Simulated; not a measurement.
Cf2+, 96 electrons, occupied as [Rn] 5f8.75 6d1.25 (fractional occupations, a model configuration).

Method: scalar-relativistic Kohn-Sham, SCAN, spin-unpolarised, spherical densities, finite nucleus; meta-GGA in the generalised Kohn-Sham scheme; Fermi nuclear charge, rms radius 5.84 fm (estimated from 0.836 A^(1/3) + 0.57 fm); computed with a radial shooting solver on a logarithmic mesh with Libxc functionals.

Energy parts (Ry):
total: -65833.6221
kinetic: 79586.5782
electron-nucleus: -168500.0527
Hartree: 24141.0819
exchange-correlation: -1061.2296

Orbitals (lengths in bohr, moments of r in powers of bohr; <r^-3> diverges for s and p1/2):
| orbital | occ. | eigenvalue (Ry) | <r^-3> | <r^2> |
|---|---|---|---|---|
| 1s | 2 | -9969.908 | - | 0.0002179 |
| 2s | 2 | -1914.915 | - | 0.003225 |
| 2p | 6 | -1553.376 | 62500 | 0.002991 |
| 3s | 2 | -495.5539 | - | 0.02066 |
| 3p | 6 | -396.3230 | 15560 | 0.02277 |
| 3d | 10 | -318.1464 | 1621 | 0.01911 |
| 4s | 2 | -132.5845 | - | 0.09406 |
| 4p | 6 | -100.1582 | 4231 | 0.1116 |
| 4d | 10 | -70.24758 | 407.7 | 0.1211 |
| 4f | 14 | -39.71744 | 93.30 | 0.1159 |
| 5s | 2 | -31.41223 | - | 0.3886 |
| 5p | 6 | -21.11327 | 1067 | 0.4971 |
| 5d | 10 | -10.95168 | 86.74 | 0.6723 |
| 5f | 8.75 | -1.73493 | 10.38 | 1.543 |
| 6s | 2 | -5.51931 | - | 1.867 |
| 6p | 6 | -3.10459 | 164.3 | 2.931 |
| 6d | 1.25 | -1.09603 | 6.423 | 7.113 |

The highest occupied level is 6d at -14.912 eV. Summed over all electrons, <r^2> = 58.28 bohr^2, which gives a Langevin (diamagnetic) susceptibility term of -46.2 x 10^-6 cm^3/mol.

Timing: the run behind this took 0.16 s (wall time) on one thread (processor not recorded).
